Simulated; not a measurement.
Reaction (formal exchange of groups at the Si–C bond): `O[SiH](O)/C=C/[SiH3]` + `ClCI` → `[SiH3]C(Cl)I` + `C=C[SiH](O)O`

Isolated molecules relaxed with PBE0-D4/def2-TZVP; ΔE leaves out vibrations. CCSD(T)/CBS is the MP2 limit (def2-TZVPP, def2-QZVPP) plus CCSD(T) − MP2 in def2-TZVPP, frozen cores. Functionals use def2-TZVPP. def2 core potentials past Kr. For I outer-core shells are correlated without core-valence functions, which leaves a few kJ/mol of doubt a bond. One conformer a species, not always the lowest.

(1) Is it downhill or uphill in electronic energy at CCSD(T)/CBS, and by how much? (Estimate.)

(2) What do these levels give: PBE0-D4, B2PLYP, PBE, r2SCAN, PBE0, HF/def2-TZVPP, MP2/def2-TZVPP, CCSD/def2-TZVPP, SCS-MP2/def2-QZVPP, HF/CBS(def2), MP2/CBS(def2), CCSD/CBS(def2)? (Estimate.)

Largest T1 diagnostic among the species: 0.012.

Answers

(1) The program gave: Downhill: ΔE = -4.8 kJ/mol.

(2) The calculation gave: PBE0-D4 0.5, B2PLYP 0.5, PBE 2.7, r2SCAN 0.1, PBE0 2.7, HF/def2-TZVPP 6.2, MP2/def2-TZVPP -6.0, CCSD/def2-TZVPP -1.3, SCS-MP2/def2-QZVPP -4.4, HF/CBS(def2) 6.5, MP2/CBS(def2) -7.9, CCSD/CBS(def2) -3.2 kJ/mol.

The D4 term adds −4.7 kJ/mol with B3LYP and −2.2 kJ/mol with PBE0; it sums over pairs of atoms, weighted by their polarisabilities, and B3LYP, whose exchange is more repulsive, gets the larger term. In def2-TZVPP, CCSD(T) changes the Hartree–Fock value by −9.2 kJ/mol (the triples alone add −1.6 kJ/mol) and MP2 changes it by −12.2 kJ/mol.

B3LYP here is the variant with VWN-RPA as its local correlation; programs differ in this.

Wall times of runs on species here (5 to 14 atoms): PBE0-D4/def2-TZVPP single point (4 runs), 1.2 to 29 s each on 2 to 4 threads, plus one NVIDIA H100 GPU for one of the runs; PBE0-D4/def2-TZVP vibrational analysis (3 runs), 19 s to 3.9 min each on 4 threads. They ran on various AMD EPYC and Arm Neoverse processors (where recorded). Some hosts and some GPUs were shared with other jobs. The program was a development build.
